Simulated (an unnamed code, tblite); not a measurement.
Cost and result up the ladder for (Et2Al-mu-PH2)2 (C₈H₂₄Al₂P₂) (36 atoms). Total charge 0; singlet. Geometry: PBE-D4/def2-SVP.

| atom | x (Å) | y (Å) | z (Å) |
| --- | --- | --- | --- |
| Al1 | 0.237 | 2.005 | 0.367 |
| C2 | -1.348 | 3.135 | 0.761 |
| C3 | -2.686 | 2.393 | 0.895 |
| C4 | 2.114 | 2.621 | 0.145 |
| C5 | 3.149 | 1.525 | -0.155 |
| P6 | 0.251 | -0.017 | 1.799 |
| Al7 | 0.004 | -1.641 | -0.046 |
| C8 | -1.719 | -2.618 | 0.102 |
| C9 | -2.958 | -1.761 | 0.401 |
| C10 | 1.772 | -2.441 | -0.477 |
| C11 | 1.853 | -3.052 | -1.886 |
| P12 | -0.263 | 0.386 | -1.436 |
| H13 | -1.132 | 3.708 | 1.692 |
| H14 | -1.416 | 3.906 | -0.041 |
| H15 | -3.538 | 3.074 | 1.109 |
| H16 | -2.666 | 1.644 | 1.716 |
| H17 | -2.949 | 1.837 | -0.031 |
| H18 | 2.123 | 3.387 | -0.664 |
| H19 | 2.400 | 3.175 | 1.068 |
| H20 | 2.912 | 0.973 | -1.091 |
| H21 | 4.179 | 1.924 | -0.275 |
| H22 | 3.196 | 0.765 | 0.655 |
| H23 | 1.390 | -0.189 | 2.644 |
| H24 | -0.784 | -0.062 | 2.783 |
| H25 | -1.594 | -3.400 | 0.887 |
| H26 | -1.864 | -3.185 | -0.847 |
| H27 | -3.132 | -0.995 | -0.385 |
| H28 | -3.892 | -2.360 | 0.472 |
| H29 | -2.861 | -1.210 | 1.361 |
| H30 | 1.993 | -3.216 | 0.293 |
| H31 | 2.564 | -1.669 | -0.346 |
| H32 | 1.105 | -3.861 | -2.032 |
| H33 | 1.658 | -2.295 | -2.676 |
| H34 | 2.849 | -3.494 | -2.107 |
| H35 | -1.533 | 0.552 | -2.069 |
| H36 | 0.585 | 0.459 | -2.584 |

The unnamed code on 4 threads of Intel Xeon 6975P-C on a shared host; xTB runs through tblite. Times are rough, summed over both states, and most runs start from the orbitals of an earlier one. PBE0-D4/def2-SVP serves as the yardstick here, not as an exact answer. The other state is a doublet.

The xTB rows come from tblite. HOMO above LUMO, or a gap near zero within one spin, warns that the state may not be the lowest or that an electron is smeared out.

Raw xTB energies of ions are shifted by several eV.

```csv
level,functions,vertical IE (eV),difference from PBE0-D4/def2-SVP (eV),remarks
GFN2-xTB,92,11.44,3.32,–
PBE0-D4/def2-SVP,304,8.12,0.00,–
GFN1-xTB,116,12.28,4.16,–
PBE-D4/def2-SVP,304,7.60,-0.51,gap within one spin near zero (+1 doublet)
```

Estimate how long each takes.

PBE-D4/def2-SVP 13 s; PBE0-D4/def2-SVP 34 s. On shared hardware such times vary by a factor of up to 3.

Wall-clock times with 36 atoms in the input: PBE-D4/def2-SVP single point in the unnamed code (2 runs), 4.2 to 9 s each on 4 threads; PBE0-D4/def2-SVP single point in the unnamed code (2 runs), 10 to 24 s each on 4 threads. They ran on Intel Xeon 6975P-C. The times give a sense of scale, and aren't a controlled comparison. The machines were shared, and the unnamed code was a development build.
